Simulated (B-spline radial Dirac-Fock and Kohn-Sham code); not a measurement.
## X-ray scattering factor of Bk¹⁶⁺

System: berkelium as Bk¹⁶⁺ in the configuration [Xe] 4f14 5d10 5f1 6s2.

The run's input, task.json:

```json
{"items": [{
  "Z": 97,
  "q": 16,
  "cfg": [[1, 0, 2], [2, 0, 2], [2, 1, 6], [3, 0, 2], [3, 1, 6], [3, 2, 10], [4, 0, 2], [4, 1, 6], [4, 2, 10], [4, 3, 14], [5, 0, 2], [5, 1, 6], [5, 2, 10], [5, 3, 1], [6, 0, 2]],
  "A": 247,
  "rrms": 5.8153,
  "do": ["scatter"],
  "s": [0.0, 0.04, 0.05, 0.07, 0.08, 0.1, 0.12, 0.14, 0.17, 0.21, 0.25, 0.3, 0.37, 0.45, 0.54, 0.66, 0.8, 0.96, 1.17, 1.42, 1.72, 2.08, 2.52],
  "pz": [0, 0.1, 0.2, 0.3, 0.4, 0.5, 0.6, 0.8, 1.0, 1.2, 1.4, 1.6, 1.8, 2.0, 2.5, 3.0, 4.0, 5.0, 7.0, 10.0, 15.0, 20.0, 30.0, 40.0, 60.0, 100.0],
  "hv_scatter": [1000, 5000, 8047.8, 17479.3, 20000, 50000, 200000, 1000000]
}]}
```

Launch: `python xray_run.py task.json out`

Level of theory: Dirac-Fock densities; a radial finite-basis atomic code. f₀ is the Fourier transform of the spherical electron density, S the Waller-Hartree incoherent function, and s = sin θ/λ. The electron scattering factor follows from the Mott-Bethe formula f_e = 0.023934 Å⁻¹·(Z − f₀)/s².

```csv
s (Å⁻¹),f₀,S,f_e (Å)
0,81.000,0.000,–
0.04,80.789,0.206,242.499
0.05,80.671,0.320,156.331
0.07,80.357,0.620,81.291
0.08,80.163,0.804,62.966
0.1,79.701,1.233,41.404
0.12,79.145,1.737,29.677
0.14,78.499,2.305,22.592
0.17,77.375,3.252,16.253
0.21,75.619,4.638,11.604
0.25,73.619,6.096,8.954
0.3,70.862,7.937,6.951
0.37,66.720,10.460,5.294
0.45,61.887,13.244,4.150
0.54,56.673,16.296,3.310
0.66,50.469,20.231,2.557
0.8,44.472,24.523,1.964
0.96,39.019,29.022,1.506
1.17,33.405,34.232,1.112
1.42,28.064,39.217,0.818
1.72,22.931,43.931,0.599
2.08,18.459,48.691,0.434
2.52,15.143,53.729,0.309
```

f₀ starts at the number of electrons, 81, and has fallen to half at s ≈ 0.92 Å⁻¹. The sum of ⟨r²⟩ over the electrons is 17.96 bohr². For an ion f_e diverges as s goes to zero, because of the net charge.

Values without a named source are computed, but for edge energies of neutral atoms, which are taken from tables.
